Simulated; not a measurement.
Problem. All-electron atom: Ds in [Rn] 5f14 6d9 7s1 (a chosen configuration; the ground configuration is not known). All-electron calculation, Dirac Kohn-Sham, PBEsol, spin-unpolarised, spherical densities, finite nucleus; open shells are shared between the two j in proportion to 2j + 1; Fermi nuclear charge, rms radius 6.05 fm (estimated from 0.836 A^(1/3) + 0.57 fm). Program: a radial shooting solver on a logarithmic mesh with Libxc functionals.

Spin-orbit splittings of the eigenvalues, e(l+1/2) - e(l-1/2), with zeta = 2 splitting/(2l+1) and mean radii in bohr:

shell  occ.  splitting (eV)  zeta (eV)  <r> j=l-1/2  <r> j=l+1/2
2p        6            9779       6519      0.03253      0.04556
3p        6            2354       1569       0.1021       0.1253
3d       10           411.8      164.7       0.1069       0.1133
4p        6           665.4      443.6       0.2324       0.2751
4d       10           109.6      43.85       0.2667       0.2782
4f       14           32.00      9.142       0.2577       0.2631
5p        6           187.7      125.1       0.4790       0.5640
5d       10               ?          ?       0.5996       0.6258
5f       14           5.360      1.532       0.7450       0.7637
6p        6           36.56      24.38        1.052        1.299
6d        9           2.417     0.9669        1.836        2.027

Estimate the 5d splitting.

Solution. 26.85 eV (zeta = 10.74 eV).

The run behind this took 0.31 s of wall time on one thread (processor not recorded).
